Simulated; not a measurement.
Program: an electronic-structure code.

Input:

```yaml
crystal:
  periodic: [false, false, false]
  atoms:
    - { symbol: C, position_ang: [0.166118, -1.216593, 2.373787] }
    - { symbol: C, position_ang: [-0.589116, -0.923254, 1.465122] }
    - { symbol: O, position_ang: [-1.41849, -0.632131, 0.520199] }
    - { symbol: Al, position_ang: [-1.013806, 0.229801, -0.949108] }
    - { symbol: C, position_ang: [0.8159, 0.804144, -1.157897] }
    - { symbol: H, position_ang: [0.824998, -1.475186, 3.182574] }
    - { symbol: H, position_ang: [-2.292049, 0.389702, -1.884725] }
    - { symbol: H, position_ang: [1.508061, 0.015838, -0.80893] }
    - { symbol: H, position_ang: [1.017464, 1.696232, -0.535358] }
    - { symbol: H, position_ang: [1.06402, 1.060246, -2.202765] }
basis:
  gaussian: { orbitals: "6-31G*" }
hamiltonian:
  xc: lda
neb:
  order_check: false
  images: 5
  f_tol: 0.05
  max_iterations: 8
  initial_path: linear
  final_atoms:
    - { symbol: C, position_ang: [0.02030852, -0.97416576, 1.98340106] }
    - { symbol: C, position_ang: [-0.73790352, -0.71101281, 1.07458874] }
    - { symbol: O, position_ang: [-1.45048207, -0.36166115, 0.02310179] }
    - { symbol: Al, position_ang: [-0.89515009, 0.68090776, -1.90398721] }
    - { symbol: C, position_ang: [0.93627616, 0.78840153, -1.14456392] }
    - { symbol: H, position_ang: [0.65803602, -1.22771418, 2.81255712] }
    - { symbol: H, position_ang: [-2.39101539, -0.65199274, 0.06928289] }
    - { symbol: H, position_ang: [1.33559442, -0.22232904, -0.91398651] }
    - { symbol: H, position_ang: [0.94260268, 1.34428899, -0.18281559] }
    - { symbol: H, position_ang: [1.66483328, 1.2840764, -1.81467938] }
  optimiser: quickmin
```

Command:

```bash
$ dft run input.yaml --threads 2 --pin off --max-ram 3072MiB --backend cpu --events-out ev --progress --plain --runs-dir out
```

Question: What does the program answer?

Answer: The input was rejected before any iteration.

```
Error: YAML parse error: error: line 35 column 14: unknown variant `quickmin`, expected one of quadratic_models, fire, lbfgs
  --> <input>:35:14
   |
33 |     - { symbol: H, position_ang: [0.94260268, 1.34428899, -0.18281559] }
34 |     - { symbol: H, position_ang: [1.66483328, 1.2840764, -1.81467938] }
35 |   optimiser: quickmin
   |              ^ unknown variant `quickmin`, expected one of quadratic_models, fire, lbfgs
```

Run time: the LDA/6-31G* path search behind this (10 atoms in its input) lasted 0.02 s of wall time on 2 threads of Intel Xeon Platinum 8488C (Sapphire Rapids). The host was shared, and the program was a development build.
